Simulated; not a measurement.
`C[SiH2]CF` → `CCF` + `[SiH2]` at 700 K and 1 bar (silylene formation by 1,1-elimination).

Computed with an electronic-structure code on PBE0-D4/def2-TZVP structures; ΔE is electronic, products minus reactants. CCSD(T)/CBS is the MP2 limit (def2-TZVPP, def2-QZVPP) plus CCSD(T) − MP2 in def2-TZVPP, frozen cores. This one scheme is used for every species. Each species was taken in one conformer, which may not be the lowest.

```json
{"species": "`C[SiH2]CF`", "CCSD(T)/CBS energy (Eh)": "-469.18360", "H − E (kJ/mol)": "292.7", "S (J/(mol·K))": "438.2"}
{"species": "`CCF`", "CCSD(T)/CBS energy (Eh)": "-178.90141", "H − E (kJ/mol)": "224.7", "S (J/(mol·K))": "331.8"}
{"species": "`[SiH2]`", "CCSD(T)/CBS energy (Eh)": "-290.19011", "H − E (kJ/mol)": "56.3", "S (J/(mol·K))": "240.4"}
```

H − E and S are ideal-gas, rigid-rotor, harmonic terms from PBE0-D4/def2-TZVP, for one conformer and one mirror image of each species. 1 Eh = 2625.50 kJ/mol, R = 8.31446 J/(mol·K).

By hand: ΔE, ΔH, ΔS and ΔG.

ΔE = (-178.90141) + (-290.19011) − (-469.18360) = 0.09208 Eh = 241.8 kJ/mol. Δ(H − E) = 224.7 + 56.3 − 292.7 = -11.7, so ΔH = 230.1 kJ/mol. ΔS = 331.8 + 240.4 − 438.2 = 134.0 J/(mol·K). ΔG = 230.1 − 700 × (134.0)/1000 = 136.3 kJ/mol.

By hand: the equilibrium constant, and the temperature at which ΔG would vanish if ΔH and ΔS stayed fixed.

log₁₀ K = −ΔG/(RT ln 10) = -10.2. ΔG = 0 at ΔH/ΔS = 1717 K.

The number of gas molecules changes by +1, which sets the sign of ΔS. A doubt of 5 kJ/mol in ΔE shifts log₁₀ K by 0.4 here. Other conformers and mirror images would add mixing entropy, several J/(mol·K) or more a flexible species. These are equilibria of isolated gas molecules and say nothing of rates. Largest T1 diagnostic: 0.014 (customary marks: 0.02 for closed shells, 0.045 for open ones).

Wall times of runs on species here (3 to 11 atoms): PBE0-D4/def2-TZVPP single point (3 runs), 0.25 to 3.8 s each; CCSD(T)/def2-QZVPP single point, 2.1 s; CCSD(T)/def2-TZVPP single point (3 runs), 0.35 s to 8.8 min each; PBE0-D4/def2-TZVP relaxation (3 runs), 1.3 to 26 s each; MP2/def2-QZVPP single point (2 runs), 10 to 37 s each; PBE0-D4/def2-TZVP vibrational analysis (3 runs), 0.9 s to 3.1 min each. They ran on 2 threads of Arm Neoverse V1 (where recorded). Some hosts were shared, and the program was a development build.
